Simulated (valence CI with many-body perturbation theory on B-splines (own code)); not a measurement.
# Bh2+: what each term of the Hamiltonian does

Calculated by valence CI with perturbative core correlation (CI+MBPT): five valence electrons over a frozen Dirac-Fock core [Rn] 5f14, radial functions for each j: 7 s, 7 p, 8 d, 6 f, 4 g, 1 h, with the one-electron correlation potential Σ1, the two-electron term Σ2, the three-electron term Σ3, Breit, model QED; selected CI, second order for the rest, scaled by the run's own slope (own B-spline code, finite nucleus).

No measured levels were compared; by estimate terms of the open shell hold to 2 to 4 % of their energy, and close levels can change places; different configurations can be misplaced against each other by 1,000 to 8,000 cm⁻¹. Core correlation moves these levels by up to 8500 cm⁻¹, and in measured spectra 5 to 20 % of such shifts remained as error; rates that hang on mixing are uncertain with them. Among the levels kept, up to 1300 cm⁻¹ of a level comes from second order outside the variational space, and about a tenth of that is noise between levels of different J, which matters for small intervals.

Each rung adds one term. CI alone is the Dirac-Coulomb CI over the frozen core; QED comes last and gives the full result, which names the levels. Energies are above 6d4.7s 6D_1/2 [a] on the same rung, in cm⁻¹. A blank means that the level has no clear partner on that rung.

Names give the largest LS component (configuration and term), which can be under half, so a name can repeat, a term be missing and a line seem to break the LS rules; names also repeat where a configuration has a term twice. Letters in brackets count levels of one name in rising energy.

| Level | CI alone |
| --- | --- |
| 6d4.7s 6D_7/2 | 11789 |
| 6d4.7s 6D_1/2 [b] | 12103 |
| 6d4.7s 6D_9/2 | 13310 |
| 6d3.7s2 4P_3/2 | 12314 |
| 6d4.7s 4H_7/2 [a] | 19392 |
| 6d3.7s2 4F_7/2 | 14749 |
| 6d4.7s 4D_1/2 [a] | 20344 |
| 6d3.7s2 2G_9/2 | 16873 |
| 6d4.7s 4H_9/2 [a] | 22796 |

(1) What do these energies become with core correlation, Breit and QED?

(2) How does the ionisation energy move along the ladder, and which term matters most?

Answers

(1) 6d4.7s 6D_7/2 14718 (+2930); 6d4.7s 6D_1/2 [b] 15910 (+3807); 6d4.7s 6D_9/2 16259 (+2949); 6d3.7s2 4P_3/2 18097 (+5783); 6d4.7s 4H_7/2 [a] 22072 (+2680); 6d3.7s2 4F_7/2 22600 (+7852); 6d4.7s 4D_1/2 [a] 24005 (+3660); 6d3.7s2 2G_9/2 25206 (+8332); 6d4.7s 4H_9/2 [a] 26565 (+3769).

(2) CI alone 25.853, + Σ1 26.729, + Σ2 26.710, + Σ3 26.642, + Breit 26.623, + QED 26.583 eV. The largest step is Σ1, 0.877 eV. NIST lists 26.7 ± 0.5 eV (semi-empirical).

The run behind this took 14 min on one thread of Intel Xeon at 2.3 GHz. The host was shared with other jobs, which can slow a run.
